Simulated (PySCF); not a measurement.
PySCF job for C3H6BBr, SMILES C(=C)B(Br)C, CAM-B3LYP/def2-TZVP. Coordinates come from a PBE0-D3(BJ)/def2-SVP optimisation. The values are those of a single conformer.

```python
import numpy as np
from pyscf import gto, scf, dft, lo
from pyscf.data import radii
from pyscf.prop.polarizability import rks as pol

mol = gto.M(
    atom='''
    B     0.30254015   -0.55407650    0.00000000
    Br   -0.20463156    1.31324860   -0.00000000
    C     1.83135699   -0.87989321    0.00000000
    H     2.06483684   -1.95410394    0.00000000
    H     2.31239230   -0.41791554    0.87830569
    H     2.31239229   -0.41791553   -0.87830569
    C    -0.85693290   -1.58137131    0.00000000
    C    -0.64761136   -2.90838016   -0.00000000
    H    -1.89313149   -1.22330065    0.00000000
    H    -1.47070554   -3.63124099    0.00000000
    H     0.36274304   -3.33097381   -0.00000000
    ''',
    basis='def2-TZVP',
    charge=0,
    spin=0,
    symmetry=True,
    max_memory=1600,
    verbose=4,
)
mf = dft.RKS(mol, xc='cam-b3lyp').density_fit(auxbasis='def2-universal-jkfit')
mf.grids.level = 3
mf.conv_tol = 1e-10
mf.max_cycle = 100
mf.kernel()
mf.analyze()

# [left out here: the lines that compute and print the populations, bond orders and multipoles]
```

Log of the run:

```
PySCF version 2.14.0

[INPUT] verbose = 4
[INPUT] num. atoms = 11
[INPUT] num. electrons = 64
[INPUT] charge = 0
[INPUT] spin (= nelec alpha-beta = 2S) = 0
[INPUT] symmetry True subgroup None
[INPUT] Mole.unit = angstrom
[INPUT] Symbol           X                Y                Z      unit          X                Y                Z       unit  Magmom
[INPUT]  1 B      0.302540150000  -0.554076500000   0.000000000000 AA    0.571718025185  -1.047052837058   0.000000000000 Bohr   0.0
[INPUT]  2 Br    -0.204631560000   1.313248600000   0.000000000000 AA   -0.386697604843   2.481680187468   0.000000000000 Bohr   0.0
[INPUT]  3 C      1.831356990000  -0.879893210000   0.000000000000 AA    3.460763147408  -1.662757185764   0.000000000000 Bohr   0.0
[INPUT]  4 H      2.064836840000  -1.954103940000   0.000000000000 AA    3.901976119512  -3.692721265534   0.000000000000 Bohr   0.0
[INPUT]  5 H      2.312392300000  -0.417915540000   0.878305690000 AA    4.369788139553  -0.789745913800   1.659757207747 Bohr   0.0
[INPUT]  6 H      2.312392290000  -0.417915530000  -0.878305690000 AA    4.369788120656  -0.789745894902  -1.659757207747 Bohr   0.0
[INPUT]  7 C     -0.856932900000  -1.581371310000   0.000000000000 AA   -1.619368488129  -2.988358677145   0.000000000000 Bohr   0.0
[INPUT]  8 C     -0.647611360000  -2.908380160000   0.000000000000 AA   -1.223808105557  -5.496041968519   0.000000000000 Bohr   0.0
[INPUT]  9 H     -1.893131490000  -1.223300650000   0.000000000000 AA   -3.577500033890  -2.311703196502   0.000000000000 Bohr   0.0
[INPUT] 10 H     -1.470705540000  -3.631240990000   0.000000000000 AA   -2.779230680481  -6.862050963394   0.000000000000 Bohr   0.0
[INPUT] 11 H      0.362743040000  -3.330973810000   0.000000000000 AA    0.685484999192  -6.294628228999   0.000000000000 Bohr   0.0

nuclear repulsion = 271.625455145392
point group symmetry = Cs
symmetry origin: [-8.85809155e-10 -1.18107880e-09  0.00000000e+00]
symmetry axis x: [ 1.00000000e+00 -6.03129125e-10  1.81985529e-10]
symmetry axis y: [-6.03129125e-10 -1.00000000e+00  5.46545646e-11]
symmetry axis z: [-1.81985529e-10  5.46545673e-11  1.00000000e+00]
num. orbitals of irrep A' = 142
num. orbitals of irrep A" = 66
number of shells = 84
number of NR pGTOs = 335
number of NR cGTOs = 208
basis = def2-TZVP
ecp = {}


[settings echo left out]
init E= -2716.3904729984
HOMO (A") = -0.329156453518424  LUMO (A") = -0.106099006766203  gap/eV = 6.06970
cycle= 1 E= -2717.01342561314  delta_E= -0.623  |g|= 0.417  |ddm|= 2.44
HOMO (A') = -0.316479955156218  LUMO (A") = -0.0258669741096433  gap/eV = 7.90798
cycle= 2 E= -2717.03256169606  delta_E= -0.0191  |g|= 0.287  |ddm|= 0.506
HOMO (A') = -0.335473820880509  LUMO (A") = -0.0324219672457424  gap/eV = 8.24646
cycle= 3 E= -2717.04842715147  delta_E= -0.0159  |g|= 0.0419  |ddm|= 0.188
HOMO (A') = -0.340765926691919  LUMO (A") = -0.0309000911417989  gap/eV = 8.43188
cycle= 4 E= -2717.04880408653  delta_E= -0.000377  |g|= 0.019  |ddm|= 0.0408
HOMO (A') = -0.341013925080823  LUMO (A") = -0.0313074650469387  gap/eV = 8.42754
cycle= 5 E= -2717.04888202615  delta_E= -7.79e-05  |g|= 0.00792  |ddm|= 0.0185
HOMO (A') = -0.340383864650775  LUMO (A") = -0.0309839718779923  gap/eV = 8.41920
cycle= 6 E= -2717.04889850048  delta_E= -1.65e-05  |g|= 0.000686  |ddm|= 0.00547
HOMO (A') = -0.340429614637948  LUMO (A") = -0.030924779829677  gap/eV = 8.42206
cycle= 7 E= -2717.04889869372  delta_E= -1.93e-07  |g|= 0.000245  |ddm|= 0.00164
HOMO (A') = -0.34042900059984  LUMO (A") = -0.0309685425583375  gap/eV = 8.42085
cycle= 8 E= -2717.04889871245  delta_E= -1.87e-08  |g|= 8.72e-05  |ddm|= 0.000324
HOMO (A') = -0.340441293502327  LUMO (A") = -0.0309578372689865  gap/eV = 8.42147
cycle= 9 E= -2717.04889871494  delta_E= -2.49e-09  |g|= 1.94e-05  |ddm|= 0.000172
HOMO (A') = -0.340438375987514  LUMO (A") = -0.0309561318261551  gap/eV = 8.42144
cycle= 10 E= -2717.04889871502  delta_E= -8.09e-11  |g|= 6.35e-06  |ddm|= 2.35e-05
HOMO (A') = -0.340440110032432  LUMO (A") = -0.0309568983646162  gap/eV = 8.42147
Extra cycle  E= -2717.04889871503  delta_E= -6.37e-12  |g|= 5.68e-06  |ddm|= 1.2e-05
converged SCF energy = -2717.04889871503
**** SCF Summaries ****
Total Energy =                       -2717.048898715031100
Nuclear Repulsion Energy =             271.625455145392209
One-electron Energy =                -4313.589893205615226
Two-electron Energy =                 1324.915539345191746
Two-electron Coulomb Energy =         1438.839002566151748
DFT Exchange-Correlation Energy =     -113.923463220960087
HOMO-LUMO gap [eV] =                     8.421467139402306
Wave-function symmetry = A'
occupancy for each irrep:     A'   A"
                              25    7
**** MO energy ****
MO #1 (A' #1), energy= -482.908119321843 occ= 2
MO #2 (A' #2), energy= -62.5506823257591 occ= 2
MO #3 (A' #3), energy= -56.3674824216535 occ= 2
MO #4 (A" #1), energy= -56.3660844602998 occ= 2
MO #5 (A' #4), energy= -56.3652687459537 occ= 2
[...]
pop of  1 Br 5pz          0.00062
pop of  1 Br 6px          0.00019
pop of  1 Br 6py          0.00029
pop of  1 Br 6pz          0.00015
pop of  1 Br 3dxy         1.99990
pop of  1 Br 3dyz         1.99991
pop of  1 Br 3dz^2        1.99992
pop of  1 Br 3dxz         1.99993
pop of  1 Br 3dx2-y2      1.99990
pop of  1 Br 4dxy         0.00194
pop of  1 Br 4dyz         0.00199
pop of  1 Br 4dz^2        0.00174
pop of  1 Br 4dxz         0.00024
pop of  1 Br 4dx2-y2      0.00439
pop of  1 Br 5dxy         0.00041
pop of  1 Br 5dyz         0.00005
pop of  1 Br 5dz^2        0.00003
pop of  1 Br 5dxz         0.00003
pop of  1 Br 5dx2-y2      0.00018
pop of  1 Br 6dxy         0.00002
pop of  1 Br 6dyz         0.00001
pop of  1 Br 6dz^2        0.00001
pop of  1 Br 6dxz         0.00000
pop of  1 Br 6dx2-y2      0.00001
pop of  1 Br 4f-3         0.00039
pop of  1 Br 4f-2         0.00006
pop of  1 Br 4f-1         0.00025
pop of  1 Br 4f+0         0.00008
pop of  1 Br 4f+1         0.00002
pop of  1 Br 4f+2         0.00015
pop of  1 Br 4f+3         0.00040
pop of  2 C 1s            1.99988
pop of  2 C 2s            1.01864
pop of  2 C 3s            0.00190
pop of  2 C 4s            0.00094
pop of  2 C 5s            0.00003
pop of  2 C 2px           1.17784
pop of  2 C 2py           1.11847
pop of  2 C 2pz           1.11918
pop of  2 C 3px           0.00166
pop of  2 C 3py           0.00291
pop of  2 C 3pz           0.00132
pop of  2 C 4px           0.00061
pop of  2 C 4py           0.00037
pop of  2 C 4pz           0.00002
pop of  2 C 3dxy          0.00035
pop of  2 C 3dyz          0.00103
pop of  2 C 3dz^2         0.00090
pop of  2 C 3dxz          0.00027
pop of  2 C 3dx2-y2       0.00117
pop of  2 C 4dxy          0.00038
pop of  2 C 4dyz          0.00010
pop of  2 C 4dz^2         0.00012
pop of  2 C 4dxz          0.00026
pop of  2 C 4dx2-y2       0.00022
pop of  2 C 4f-3          0.00044
pop of  2 C 4f-2          0.00002
pop of  2 C 4f-1          0.00070
pop of  2 C 4f+0          0.00001
pop of  2 C 4f+1          0.00062
pop of  2 C 4f+2          0.00002
pop of  2 C 4f+3          0.00042
pop of  3 H 1s            0.88035
pop of  3 H 2s            0.00310
pop of  3 H 3s            0.00196
pop of  3 H 2px           0.00012
pop of  3 H 2py           0.00064
pop of  3 H 2pz           0.00002
pop of  4 H 1s            0.85410
pop of  4 H 2s            0.00371
pop of  4 H 3s            0.00226
pop of  4 H 2px           0.00023
pop of  4 H 2py           0.00013
pop of  4 H 2pz           0.00040
pop of  5 H 1s            0.85410
pop of  5 H 2s            0.00371
pop of  5 H 3s            0.00226
pop of  5 H 2px           0.00023
pop of  5 H 2py           0.00013
pop of  5 H 2pz           0.00040
pop of  6 C 1s            1.99988
pop of  6 C 2s            0.99835
pop of  6 C 3s            0.00328
pop of  6 C 4s            0.00045
pop of  6 C 5s            0.00007
pop of  6 C 2px           1.13628
pop of  6 C 2py           1.08435
pop of  6 C 2pz           0.96396
pop of  6 C 3px           0.00289
pop of  6 C 3py           0.00510
pop of  6 C 3pz           0.00143
pop of  6 C 4px           0.00034
pop of  6 C 4py           0.00097
pop of  6 C 4pz           0.00025
pop of  6 C 3dxy          0.00097
pop of  6 C 3dyz          0.00066
pop of  6 C 3dz^2         0.00211
pop of  6 C 3dxz          0.00015
pop of  6 C 3dx2-y2       0.00151
pop of  6 C 4dxy          0.00042
pop of  6 C 4dyz          0.00004
pop of  6 C 4dz^2         0.00009
pop of  6 C 4dxz          0.00004
pop of  6 C 4dx2-y2       0.00062
pop of  6 C 4f-3          0.00095
pop of  6 C 4f-2          0.00001
pop of  6 C 4f-1          0.00044
pop of  6 C 4f+0          0.00022
pop of  6 C 4f+1          0.00040
pop of  6 C 4f+2          0.00002
pop of  6 C 4f+3          0.00043
pop of  7 C 1s            1.99989
pop of  7 C 2s            1.02872
pop of  7 C 3s            0.00338
pop of  7 C 4s            0.00044
pop of  7 C 5s            0.00006
pop of  7 C 2px           1.11840
pop of  7 C 2py           1.09231
pop of  7 C 2pz           0.90277
pop of  7 C 3px           0.00380
pop of  7 C 3py           0.00543
pop of  7 C 3pz           0.00236
pop of  7 C 4px           0.00018
pop of  7 C 4py           0.00098
pop of  7 C 4pz           0.00062
pop of  7 C 3dxy          0.00117
pop of  7 C 3dyz          0.00079
pop of  7 C 3dz^2         0.00206
pop of  7 C 3dxz          0.00000
pop of  7 C 3dx2-y2       0.00223
pop of  7 C 4dxy          0.00064
pop of  7 C 4dyz          0.00006
pop of  7 C 4dz^2         0.00003
pop of  7 C 4dxz          0.00001
pop of  7 C 4dx2-y2       0.00006
pop of  7 C 4f-3          0.00088
pop of  7 C 4f-2          0.00000
pop of  7 C 4f-1          0.00047
pop of  7 C 4f+0          0.00016
pop of  7 C 4f+1          0.00039
pop of  7 C 4f+2          0.00000
pop of  7 C 4f+3          0.00034
pop of  8 H 1s            0.87068
pop of  8 H 2s            0.00496
pop of  8 H 3s            0.00249
pop of  8 H 2px           0.00068
pop of  8 H 2py           0.00016
pop of  8 H 2pz           0.00011
pop of  9 H 1s            0.86720
pop of  9 H 2s            0.00491
pop of  9 H 3s            0.00261
pop of  9 H 2px           0.00051
pop of  9 H 2py           0.00039
pop of  9 H 2pz           0.00012
pop of  10 H 1s           0.87472
pop of  10 H 2s           0.00426
pop of  10 H 3s           0.00244
pop of  10 H 2px          0.00074
pop of  10 H 2py          0.00020
pop of  10 H 2pz          0.00015
 [note: PySCF takes these on meta-Lowdin orbitals]
 ** Mulliken atomic charges  **
charge of    0B =      0.19166
charge of    1Br =     -0.12042
charge of    2C =     -0.45079
charge of    3H =      0.11382
charge of    4H =      0.13918
charge of    5H =      0.13918
charge of    6C =     -0.20667
charge of    7C =     -0.16863
charge of    8H =      0.12091
charge of    9H =      0.12427
charge of   10H =      0.11748
Dipole moment(X, Y, Z, Debye):  0.35533, -2.16539,  0.00000
Mulliken charges [ 0.0596 -0.1156 -0.3579  0.1075  0.1419  0.1419 -0.1723 -0.1835  0.1203
  0.1362  0.1219] spin [0. 0. 0. 0. 0. 0. 0. 0. 0. 0. 0.]
lowdin charges [-0.8276  0.4958 -0.2668  0.1371  0.1585  0.1585 -0.1459 -0.1229  0.158
  0.1264  0.1288] spin [0. 0. 0. 0. 0. 0. 0. 0. 0. 0. 0.]
meta_lowdin charges [ 0.1917 -0.1204 -0.4508  0.1138  0.1392  0.1392 -0.2067 -0.1686  0.1209
  0.1243  0.1175] spin [0. 0. 0. 0. 0. 0. 0. 0. 0. 0. 0.]
IAO charges [ 0.2157 -0.0792 -0.5683  0.1406  0.1685  0.1685 -0.2745 -0.2204  0.1516
  0.1536  0.1438] spin [0. 0. 0. 0. 0. 0. 0. 0. 0. 0. 0.]
bond order B1-Br2: Mayer 1.312, Wiberg (Lowdin) 1.961
bond order B1-C3: Mayer 1.042, Wiberg (Lowdin) 1.345
bond order Br2-C3: Mayer -0.025, Wiberg (Lowdin) 0.127
bond order B1-H4: Mayer -0.001, Wiberg (Lowdin) 0.115
bond order C3-H4: Mayer 0.964, Wiberg (Lowdin) 0.862
bond order B1-H5: Mayer 0.026, Wiberg (Lowdin) 0.133
bond order C3-H5: Mayer 0.941, Wiberg (Lowdin) 0.845
bond order B1-H6: Mayer 0.026, Wiberg (Lowdin) 0.133
bond order C3-H6: Mayer 0.941, Wiberg (Lowdin) 0.845
bond order B1-C7: Mayer 1.097, Wiberg (Lowdin) 1.257
bond order Br2-C7: Mayer -0.024, Wiberg (Lowdin) 0.140
bond order C3-C7: Mayer -0.015, Wiberg (Lowdin) 0.116
bond order B1-C8: Mayer 0.082, Wiberg (Lowdin) 0.364
bond order C7-C8: Mayer 1.798, Wiberg (Lowdin) 2.069
bond order B1-H9: Mayer -0.001, Wiberg (Lowdin) 0.106
bond order C7-H9: Mayer 0.958, Wiberg (Lowdin) 0.803
bond order C8-H9: Mayer -0.002, Wiberg (Lowdin) 0.109
bond order C7-H10: Mayer -0.004, Wiberg (Lowdin) 0.111
bond order C8-H10: Mayer 0.966, Wiberg (Lowdin) 0.894
bond order C7-H11: Mayer -0.002, Wiberg (Lowdin) 0.106
bond order C8-H11: Mayer 0.962, Wiberg (Lowdin) 0.881
dipole / D [ 0.3553 -2.1654  0.    ] traceless quadrupole (Buckingham) / D A [[ 0.3923  0.9072  0.    ]
 [ 0.9072  3.1861 -0.    ]
 [ 0.     -0.     -3.5784]]
ESP charges [ 0.4126 -0.2094 -0.5921  0.1536  0.1559  0.1559 -0.2407 -0.2703  0.1214
  0.1633  0.1497]
Isotropic polarizability 71.0166911255
Polarizability anisotropy 42.8318476476
```

Self-consistency was reached.
